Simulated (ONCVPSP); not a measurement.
**How hard is this V ONCV potential?**

V, optimised norm-conserving Vanderbilt (ONCV), made with ONCVPSP 4.0.1 (PBE, scalar-relativistic). Core [Ne], reference 3s2 3p6 3d3 4s2. Waves: 3s+4s: rc 1.85 bohr, ncon 5, nbas 8, qcut 5.6 1/bohr, 3 projectors, debl 2 Ha; 3p: rc 1.15 bohr, ncon 4, nbas 7, qcut 10.6 1/bohr, 2 projectors, debl 1.4 Ha; 3d: rc 1.30 bohr, ncon 3, nbas 7, qcut 12.8 1/bohr, 2 projectors, debl 0.5 Ha. Local part: polynomial inside 0.85 bohr (lpopt 5, dvloc0 3 Ha). Core correction: Teter function, fcfact 5, rcfact 1.5.

In the p channel the program set the typed energies aside and used -1.618, 0.250 Ha.

Task: For each optimised wave give the share of its norm inside rc, the residual kinetic energy above qcut (Ha) and the cutoffs (Ha) for errors of 10, 1, 0.1 and 0.01 mHa per electron.

Result:

| wave | norm inside rc | residual KE | 10 mHa | 1 mHa | 0.1 mHa | 0.01 mHa |
| --- | --- | --- | --- | --- | --- | --- |
| 3s | 0.981 | 1.1e-04 | 6.3 | 8.5 | 17.0 | 46.6 |
| 4s | 0.083 | 1.2e-04 | 4.8 | 7.2 | 16.4 | 51.5 |
| s projector 3 | 0.210 | 1.1e-03 | 6.8 | 16.1 | 32.6 | 59.5 |
| 3p | 0.683 | 4.2e-06 | 16.7 | 28.9 | 44.7 | 53.1 |
| p projector 2 | 0.063 | 1.5e-06 | 13.8 | 19.0 | 38.2 | 49.6 |
| 3d | 0.536 | 1.5e-07 | 43.8 | 54.7 | 63.5 | 70.4 |
| d projector 2 | 0.087 | 2.6e-08 | 36.1 | 48.7 | 59.0 | 67.1 |

The occupied waves need 55 Ha and 63 Ha for 1 and 0.1 mHa. 1 of 4 tests not solved or not reliable.

Timing: the ONCVPSP run behind this took 2.8 s (wall time) on one thread (processor not recorded).
